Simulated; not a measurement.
Results of a calculation; reference values are marked as such.
Ti II, configuration [Ar] 3d2 4s1 (the NIST ground configuration). Code: a radial shooting solver on a logarithmic mesh with Libxc functionals. Model: Dirac Kohn-Sham, exchange-only PBE, spin-unpolarised, spherical densities, finite nucleus; open shells are shared between the two j in proportion to 2j + 1; Fermi nuclear charge, rms radius 3.5921 fm.

Normalised radial functions P(r) = r R(r) (large component), r in bohr:

| r | 3s1/2 | 3p1/2 |
|---|---|---|
| 0.003913 | 0.0820 | 0.0022 |
| 0.005837 | 0.1165 | 0.0045 |
| 0.008778 | 0.1628 | 0.0094 |
| 0.0131 | 0.2182 | 0.0192 |
| 0.01954 | 0.2765 | 0.0388 |
| 0.02914 | 0.3196 | 0.0763 |
| 0.04383 | 0.3106 | 0.1449 |
| 0.06538 | 0.1989 | 0.2526 |
| 0.09754 | -0.0501 | 0.3938 |
| 0.1467 | -0.3892 | 0.5154 |
| 0.2188 | -0.5818 | 0.4831 |
| 0.3264 | -0.3299 | 0.1553 |
| 0.487 | 0.3873 | -0.4387 |
| 0.7323 | 1.0375 | -0.9578 |
| 1.093 | 0.9929 | -0.9666 |
| 1.63 | 0.4820 | -0.5584 |
| 2.451 | 0.1087 | -0.1733 |
| 3.656 | 0.0096 | -0.0253 |
| 5.455 | 0.0002 | -0.0012 |
| 8.138 | 0.0000 | 0.0000 |

3s1/2: eigenvalue -68.787 eV, 2 radial nodes at r = 0.0913, 0.400 bohr, <r> = 1.01 bohr, 90 % of the charge inside 1.51 bohr. 3p1/2: eigenvalue -45.511 eV, 1 radial node at r = 0.367 bohr, <r> = 1.08 bohr, 90 % of the charge inside 1.67 bohr.

Cost: the run behind this took 0.12 s of wall time on one thread (processor not recorded).
